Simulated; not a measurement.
Results of a calculation; reference values are marked as such.
Pu, 94 electrons, occupied as [Rn] 5f(5/2: 6, 7/2: 0) 7s1 7p(1/2: 1, 3/2: 0) (not the ground configuration). Code: a radial shooting solver on a logarithmic mesh with Libxc functionals. Model: Dirac Kohn-Sham, BLYP, spin-unpolarised, spherical densities, finite nucleus; Fermi nuclear charge, rms radius 5.8948 fm.

Unscreened Slater integrals over Kohn-Sham orbitals (cm^-1). Large and small components are both included. Empty in this configuration: 5f7/2.

integral          value
F0(7p1/2,7p1/2)   36428
F0(7p1/2,5f5/2)   47284
G2(7p1/2,5f5/2)  2263.2
F0(7p1/2,7s1/2)   41188
G1(7p1/2,7s1/2)   25065
F0(7p1/2,6p3/2)   46523
G2(7p1/2,6p3/2)  2341.8
F0(7p1/2,5f7/2)   47128
G4(7p1/2,5f7/2)  2139.7
F0(5f5/2,5f5/2)  143420
F2(5f5/2,5f5/2)   68748
F4(5f5/2,5f5/2)   44127
F0(5f5/2,7s1/2)   62046
G3(5f5/2,7s1/2)  4374.0
F0(5f5/2,6p3/2)  117760
F2(5f5/2,6p3/2)   52013
G2(5f5/2,6p3/2)   36179
G4(5f5/2,6p3/2)   26130
F0(5f5/2,5f7/2)  140220
F2(5f5/2,5f7/2)   66887
F4(5f5/2,5f7/2)   42849
G2(5f5/2,5f7/2)   66803
G4(5f5/2,5f7/2)   42809
G6(5f5/2,5f7/2)   31151
F0(7s1/2,7s1/2)   49093
F0(7s1/2,6p3/2)   60527
G1(7s1/2,6p3/2)  6983.0
F0(7s1/2,5f7/2)   61719
G3(7s1/2,5f7/2)  4880.8
F0(6p3/2,6p3/2)  106320
F2(6p3/2,6p3/2)   57795
F0(6p3/2,5f7/2)  115960
F2(6p3/2,5f7/2)   51886
G2(6p3/2,5f7/2)   37139
G4(6p3/2,5f7/2)   26638
F0(5f7/2,5f7/2)  137170
F2(5f7/2,5f7/2)   65183
F4(5f7/2,5f7/2)   41691
F6(5f7/2,5f7/2)   30313

Time and hardware: the calculation behind this took 0.17 s on one thread (processor not recorded).
